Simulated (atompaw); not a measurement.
## S PAW (atompaw): all-electron and pseudo phase curves

atompaw 4.2.0.5 input, output lines left out:

```
S 16
GGA-PBE scalarrelativistic loggrid 1500 logderivrange -4 5 226
3 3 0 0 0 0
3 1 3.5
0 0 0
c
c
v
c
v
1
1.75 1.70 1.60 1.10
y
-1.3
n
y
0.35
n
custom rrkj vanderbiltortho besselshape
2 0 vpsmatchnc
1.75
1.75
1.25
1.25
```

The phase is arctan(r·u′/u) with u = r·R(r), unwrapped; energies in Ry, scanned from -4 to 5 Ry. A pole is an energy at which the radial function vanishes at the test radius. The pseudo phase is shifted by a multiple of π to meet the all-electron one at the reference energy, and phase errors are pseudo minus all-electron; the curves can meet again beyond the range given. Levels narrower than the energy grid can be missing from the lists of poles.

Task: For each channel, where are the poles, and over which energies does the pseudopotential scatter like the atom?

Result:

```
channel  radius (bohr)  reference energy (Ry)  poles, all-electron  poles, pseudo  unbroken range about the reference energy with phases within 0.05 rad  phase error 1 Ry above the reference energy (rad)
      s           1.75                  -1.63                 1.38     0.84, 1.50                                                              below 0.8                                             -0.000
      p           1.75                  -0.86                 2.57           2.57                                                        the whole range                                             +0.000
```

Note: ghost state, extra bound levels that the all-electron valence spectrum of the same l lacks: p at -56.8 eV. A true bound ghost makes a file unfit for plane-wave use.

Phases in the p channel:

```csv
E (Ry),all-electron,pseudo
-4.00,1.185,1.199
-3.52,1.139,1.142
-3.04,1.073,1.075
-2.56,0.977,0.978
-2.08,0.819,0.820
-1.60,0.538,0.538
-1.12,0.036,0.037
-0.64,-0.575,-0.575
-0.16,-0.989,-0.989
0.32,-1.216,-1.216
0.80,-1.349,-1.349
1.28,-1.435,-1.435
1.76,-1.496,-1.496
2.24,-1.544,-1.543
2.72,-1.582,-1.582
3.20,-1.616,-1.615
3.68,-1.647,-1.645
4.16,-1.676,-1.674
4.64,-1.706,-1.703
```

Timing: the atompaw run behind this took 0.84 s (wall time) on one thread (processor not recorded).
